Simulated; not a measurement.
Two isomers of C3H5ClOSi: A = `C=C1C[Si]1(O)Cl`, B = `C#C[SiH](Cl)OC`.

Program: an electronic-structure code. Geometries: PBE0-D4/def2-TZVP. ΔE: electronic, gas phase. CBS: MP2 limit from def2 TZ/QZ plus the TZ coupled-cluster correction, frozen cores. Functionals use def2-TZVPP. One conformer a species, not always the lowest.

A:

Z-matrix (Å, degrees):
```
C
C 1 1.555
Si 1 1.823 2 63.5
H 1 1.090 2 115.4 3 -112.7
H 1 1.089 2 115.8 3 113.4
C 2 1.319 1 133.9 3 179.7
O 3 1.627 1 119.7 2 -111.6
Cl 3 2.044 1 120.9 2 104.3
H 6 1.085 2 121.3 1 -179.7
H 6 1.088 2 121.8 1 0.3
H 7 0.959 3 118.1 1 172.6
```

B:

```xyz
11

C     0.702    0.966   -2.380
C     0.253    1.006   -1.262
Si   -0.396    1.072    0.436
Cl   -2.437    0.908    0.302
O     0.220   -0.126    1.338
C     0.162   -1.501    1.015
H     1.097    0.935   -3.371
H    -0.060    2.338    1.103
H    -0.868   -1.867    1.057
H     0.566   -1.689    0.015
H     0.761   -2.042    1.747
```

**Question.** Which is lower in electronic energy at CCSD(T)/CBS, and by how much? (An estimate is asked.)

**Answer.** The program gave: B, by 7.0 kJ/mol.

**Question.** Give E(B) − E(A) in kJ/mol with r2SCAN-D4, B2PLYP, ωB97M-V, PBE-D4, CCSD(T)/def2-TZVPP, MP2/def2-TZVPP, CCSD/def2-TZVPP. (Best estimate.)

**Answer.** Computed: r2SCAN-D4 16.4, B2PLYP -11.4, ωB97M-V 2.5, PBE-D4 27.2, CCSD(T)/def2-TZVPP -8.6, MP2/def2-TZVPP -8.7, CCSD/def2-TZVPP -12.2. The order is the other way round with r2SCAN-D4, ωB97M-V, PBE-D4.

Largest T1 diagnostic: 0.012.

In def2-TZVPP, CCSD(T) changes the Hartree–Fock value by +34.7 kJ/mol (the triples alone add +3.6 kJ/mol) and MP2 changes it by +34.5 kJ/mol.

Wall times of runs on species here (11 atoms): PBE-D4/def2-TZVPP single point (2 runs), 3.3 to 9 s each on 2 to 4 threads, plus one NVIDIA H100 GPU for one of the runs; PBE0-D4/def2-TZVP vibrational analysis, 2.8 min on 4 threads. They ran on AMD EPYC 7R13 or Arm Neoverse V1 (where recorded). Some hosts and some GPUs were shared with other jobs. The program was a development build.
